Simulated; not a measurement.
`N=[CH][AlH][F]` + `[CH3][Al]([OH])[SH]` → `[OH][Al]([SH])[AlH][F]` + `CC=N`  (formal exchange of groups at the Al–C bond)

Gas-phase electronic energies from the program, PBE0-D4/def2-TZVP geometries. CBS: MP2 limit from def2 TZ/QZ plus the TZ coupled-cluster correction, frozen cores. DFT in def2-TZVPP. Each species was taken in one conformer, which may not be the lowest.

`N=[CH][AlH][F]`:

Cartesian coordinates in Å:
```
N 1.532 0.774 0.201
C 0.277 0.903 0.015
Al -0.932 -0.648 -0.117
F -0.117 -2.076 0.040
H 1.800 -0.212 0.267
H -0.069 1.943 -0.064
H -2.492 -0.685 -0.342
```

`[CH3][Al]([OH])[SH]`:

Cartesian coordinates in Å:
```
C -0.444 -0.173 1.306
Al 0.357 0.166 -0.425
O 1.860 0.942 -0.516
S -0.595 -0.410 -2.313
H -1.412 0.326 1.399
H -0.618 -1.242 1.460
H 0.201 0.185 2.112
H 2.316 1.144 -1.330
H -1.664 -0.938 -1.693
```

`[OH][Al]([SH])[AlH][F]`:

Cartesian coordinates in Å:
```
O 0.053 2.274 0.262
Al -0.252 0.609 0.327
S -1.791 -0.129 1.702
Al 1.088 -0.990 -1.178
F 0.636 -2.576 -0.994
H -0.392 2.943 0.780
H -1.588 -1.405 1.327
H 2.246 -0.726 -2.226
```

`CC=N`:

Cartesian coordinates in Å:
```
C -0.380 0.440 -0.579
C 0.470 -0.557 0.139
N 0.613 -0.699 1.386
H -1.109 -0.072 -1.215
H -0.912 1.090 0.118
H 0.236 1.056 -1.241
H 1.034 -1.243 -0.502
H 0.048 -0.014 1.893
```

| level | ΔE (kJ/mol) |
| --- | --- |
| r2SCANh-D4 | 3.1 |
| CCSD/def2-TZVPP | 0.6 |

What does CCSD(T)/CBS give? (Estimate.)

Computed: +3.0 kJ/mol. The listed levels differ from it by 0.1, -2.4 kJ/mol.

What do rigid-rotor, harmonic-oscillator terms from PBE0-D4/def2-TZVP frequencies (298.15 K, 1 bar) make of the CCSD(T)/CBS value? (An estimate is asked.)

The calculation gave: ΔZPE = +7.5 kJ/mol, ΔH = +10.1 kJ/mol, ΔS = -5 J/(mol·K), ΔG = +11.6 kJ/mol. Modes under 50 cm⁻¹ make the entropy rough.

Largest T1 diagnostic among the species: 0.013.

Leaving LDA and LC-ωPBE aside and taking each functional with its dispersion term where it has one, the values, not all of them listed here, spread over 22.6 kJ/mol, from PBE0-D4 to ωB97M-V. LDA lies −3.2 kJ/mol from PBE without D4. At CCSD(T), def2-SVP lies −5.2 kJ/mol from the extrapolated value and def2-TZVPP −1.1 kJ/mol. In def2-TZVPP, CCSD(T) changes the Hartree–Fock value by +8.4 kJ/mol (the triples alone add +1.3 kJ/mol) and MP2 changes it by +15.9 kJ/mol.

CCSD(T)/CBS has its own doubt, a few kJ/mol and more with outer-core shells, so smaller differences from it don't rank the levels.

Wall times of runs on species here (7 to 9 atoms): LC-wPBE/def2-TZVPP single point (2 runs), 4 to 4.1 s each; PBE0-D4/def2-TZVPP single point (4 runs), 1.1 to 5.5 s each; r2SCANh-D4/def2-TZVPP single point (4 runs), 1.8 to 9.5 s each; wB97M-V/def2-TZVPP single point (4 runs), 3.6 to 18 s each; PBE0-D4/def2-TZVP relaxation (4 runs), 25 s to 2.1 min each; PBE0-D4/def2-TZVP vibrational analysis (4 runs), 29 s to 2.9 min each. They ran on 2 threads of Arm Neoverse V2 or Intel Xeon at 2.5 GHz (where recorded). Some hosts were shared, and the program was a development build.
